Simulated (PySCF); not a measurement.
The group X on SiH2Cl-X is varied. All species are isolated molecules in the gas phase. One relaxed conformer stands for each flexible species; it need not be the lowest. Strings in code marks are SMILES.

Quantity: vertical ionisation energy (energy after one electron is removed minus that of the parent at the parent's geometry), in eV.

A: `S[SiH2]Cl` (H–S–Si–Cl torsion 70°)
B: `[SiH3]Cl`
C: `[AlH2][SiH2]Cl`
D: `Cl[SiH2]I`
E: `C=C[SiH2]Cl` (C–C–Si–Cl torsion 119°)
F: `N#C[SiH2]Cl`

Problem. Order them by vertical ionisation energy (energy after one electron is removed minus that of the parent at the parent's geometry) (lowest first) at the level PBE0-D4/def2-TZVP (PySCF).

Solution. C (9.56 eV), D (10.12 eV), A (10.18 eV), E (10.43 eV), B (11.46 eV), F (11.84 eV)
